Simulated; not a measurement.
Reactions of C2H5GeN, SMILES `[GeH3][CH]1C=N1`.

Gas-phase electronic energies from the program, PBE0-D4/def2-TZVP geometries. CCSD(T)/CBS adds triple-zeta CCSD(T) − MP2 to the extrapolated MP2 energy (def2 sets, frozen cores). This one scheme is used for every species, atoms too. Functionals use def2-TZVPP. No spin–orbit coupling; open shells (•) take unrestricted orbitals. Spin–orbit coupling would lower the free atoms: a little for C; clearly for Ge. def2 core potentials past Kr. Bonds to Ge, In are less sure, by a few kJ/mol each and by 10 to 20 or more in all where they break to atoms, as the def2 sets lack core-valence functions. Scalar relativity is left out up to krypton. One conformer a species, not always the lowest.

```csv
reaction,ωB97X-V (kcal/mol)
`[GeH3][CH]1C=N1` → `C1=NC1` + `[GeH2]`,36.3
`[GeH3][CH]1C=N1` + `NC=O` → `O=C[NH][GeH3]` + `C1=NC1`,-9.1
`[GeH3][CH]1C=N1` + `[OH][GeH3]` → `[GeH3][O][GeH3]` + `C1=NC1`,-13.3
`[GeH3][CH]1C=N1` + H–F → `FC1C=N1` + GeH₄,4.0
`[GeH3][CH]1C=N1` + `F[SiH2][AlH2]` → `F[SiH]([AlH2])[GeH3]` + `C1=NC1`,-9.5
`[GeH3][CH]1C=N1` + `C[NH][InH2]` → `C[N]([GeH3])[InH2]` + `C1=NC1`,-7.0
`[GeH3][CH]1C=N1` + `C1=CN1` → `[GeH3][N]1C=C1` + `C1=NC1`,-1.4
`[GeH3][CH]1C=N1` → 2 C• + Ge• + 5 H• + N•,751.2
`[GeH3][CH]1C=N1` + `OBF` → `FB[O][GeH3]` + `C1=NC1`,-12.0
`[GeH3][CH]1C=N1` + CH₃NH₂ → `CNC1C=N1` + GeH₄,0.7
```

(1) Give the CCSD(T)/CBS values in the same order. (Best estimate.)

Largest T1 diagnostic: 0.016, for `C[NH][InH2]`.

## Answers

(1) Computed: 35.8, -8.8, -12.1, 9.9, -9.1, -7.9, -1.3, 746.1, -10.4, 2.9 kcal/mol.

Wall-clock times of runs on species here (2 to 12 atoms): PBE0-D4/def2-TZVPP single point (20 runs), 0.15 to 4.5 s each on 2 to 4 threads, plus one NVIDIA H100 GPU for one of the runs; PBE0-D4/def2-TZVP vibrational analysis (19 runs), 1.2 s to 3 min each on 2 to 4 threads, plus one NVIDIA H100 GPU for one of the runs. They ran on various AMD EPYC, Arm Neoverse and Intel Xeon processors (where recorded). Some hosts and some GPUs were shared, so the times are rough. The program was a development build.
